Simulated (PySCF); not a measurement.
**[Th(OH)2]2+ at several levels of theory**

Computed with PySCF 2.14.0 (density fitting, no spin-orbit coupling) at the geometry relaxed with PBE0:

```xyz
5
[Th(OH)2]2+ (singlet)
Th    0.0000    0.0000   -0.5748
O     1.5868   -0.0340    0.5963
H     2.3258   -0.0500    1.2387
O    -1.5868    0.0340    0.5963
H    -2.3258    0.0500    1.2387
```

| level | basis | state | HOMO (eV) | gap (eV) | charge on Th1 (e) | population of f-type functions on Th1 (core shells left out) | dipole about the centre of mass (D) | largest force component (eV/Å) |
| --- | --- | --- | --- | --- | --- | --- | --- | --- |
| PBE0 | Th Stuttgart RSC 1997 with ECP60, O def2-SVP, H def2-SVP | singlet | -20.74 | 8.00 | 2.21 | 0.64 | 0.75 | 0.01 |
| PBE | the same | singlet | -19.20 | 5.27 | 2.05 | 0.73 | 0.31 | 0.52 |
| PBE0 | Th Stuttgart RSC 1997 with ECP60, O def2-TZVP, H def2-TZVP | singlet | -20.66 | 7.95 | 2.38 | 0.59 | 0.71 | 0.27 |

Charges are Mulliken's, which hang on the basis. The relaxation used the grid (50, 194), these runs (75, 302) or, all-electron (x2c bases, spin-free X2C Hamiltonian), (99, 590).

Question: What does TPSS with Th Stuttgart RSC 1997 with ECP60, O def2-SVP, H def2-SVP give here?

Answer: state singlet, HOMO (eV) -19.24, gap (eV) 5.50, charge on Th1 (e) 2.11, population of f-type functions on Th1 (core shells left out) 0.70, dipole about the centre of mass (D) 0.41, largest force component (eV/Å) 0.59. Time: 11 s on 2 threads of Arm Neoverse V1, on a shared host, from an already converged density.

In the first row's basis the gap widens with exact exchange: 5.3 to 5.5 eV for PBE, TPSS (none); 8.0 eV for PBE0 (a fixed share).

No other spin state of this charge was computed.
